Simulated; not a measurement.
`[CH3][ZnH]` + `C[SiH2]O` → `C[SiH2][O][ZnH]` + CH₄ at 600 K and 1 bar (ligand exchange at a Zn–C bond).

Computed with an electronic-structure code on PBE0-D4/def2-TZVP structures; ΔE is electronic, products minus reactants. CBS: MP2 limit from def2 TZ/QZ plus the TZ coupled-cluster correction, frozen cores. This one scheme is used for every species. Scalar relativity is left out up to krypton. Each species was taken in one conformer, which may not be the lowest.

```
          species  CCSD(T)/CBS energy (Eh)  H − E (kJ/mol)  S (J/(mol·K))
     `[CH3][ZnH]`              -1818.81862           142.4          302.6
       `C[SiH2]O`               -405.96945           226.1          370.1
`C[SiH2][O][ZnH]`              -2184.36423           229.9          452.0
              CH₄                -40.46206           140.4          215.7
```

H − E and S are ideal-gas, rigid-rotor, harmonic terms from PBE0-D4/def2-TZVP, for one conformer and one mirror image of each species. 1 Eh = 2625.50 kJ/mol, R = 8.31446 J/(mol·K).

**Question.** By hand: ΔE, ΔH, ΔS and ΔG.

**Answer.** ΔE = (-2184.36423) + (-40.46206) − (-1818.81862) − (-405.96945) = -0.03822 Eh = -100.3 kJ/mol. Δ(H − E) = 229.9 + 140.4 − 142.4 − 226.1 = 1.8, so ΔH = -98.5 kJ/mol. ΔS = 452.0 + 215.7 − 302.6 − 370.1 = -5.0 J/(mol·K). ΔG = -98.5 − 600 × (-5.0)/1000 = -95.5 kJ/mol.

**Question.** By hand: the equilibrium constant, and the temperature at which ΔG would vanish if ΔH and ΔS stayed fixed.

**Answer.** log₁₀ K = −ΔG/(RT ln 10) = 8.3. ΔG = 0 at ΔH/ΔS = 19700 K, far beyond where these terms or the molecules hold.

The number of gas molecules stays the same, so ΔS is small and ΔH decides. A doubt of 5 kJ/mol in ΔE shifts log₁₀ K by 0.4 here. Other conformers and mirror images would add mixing entropy, several J/(mol·K) or more a flexible species. Modes under 60 cm⁻¹, often nearly free rotors, make the harmonic entropy too high. These are equilibria of isolated gas molecules and say nothing of rates. Largest T1 diagnostic: 0.015 (customary marks: 0.02 for closed shells, 0.045 for open ones).

Wall times of runs on species here (5 to 10 atoms): PBE0-D4/def2-TZVP relaxation (4 runs), 0.85 to 55 s each on 2 to 4 threads, plus one NVIDIA H100 GPU for one of the runs; PBE0-D4/def2-TZVP vibrational analysis (4 runs), 1.7 s to 2.3 min each on 2 to 4 threads, plus one NVIDIA H100 GPU for one of the runs. They ran on AMD EPYC 7R13 or Arm Neoverse V2 (where recorded). Some hosts and some GPUs were shared, and the program was a development build.
